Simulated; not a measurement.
Au(NCMe)H (C2H4AuN). Charge 0, multiplicity 1. Geometry B3LYP-D4/def2-SVP, basis def2-TZVP.

```
run  HOMO (eV)  LUMO (eV)
  A      -6.40      -0.59
  B      -6.27      -0.84
  C      -5.47      -1.57
  D      -8.82       1.57
  E      -5.66      -1.32
```

In the def2 sets Au takes a core potential; there is no spin–orbit coupling. LC-ωPBE has ω = 0.4 bohr⁻¹. B3LYP takes the VWN-RPA correlation.

**Question.** The runs used B3LYP, LC-ωPBE, PBE, PBE0, r2SCAN. Estimate which is which.

**Answer.** A PBE0 (25 % exact exchange); B B3LYP (20 % exact exchange); C PBE (0 % exact exchange); D LC-ωPBE (range-separated); E r2SCAN (0 % exact exchange). Exact exchange lowers occupied and raises empty levels; among semilocal functionals meta-GGAs tend to open the gap a little, and such runs are hard to tell apart. The gap grows from 3.90 eV (PBE) to 10.39 eV (LC-ωPBE).

Timing: 5 timed runs behind this (inputs of 8 atoms) took 1.6 to 2.7 s of wall time each (median 2.1 s), on 4 threads of Arm Neoverse V1. The hosts were shared, so the times are rough. The program was a development build.
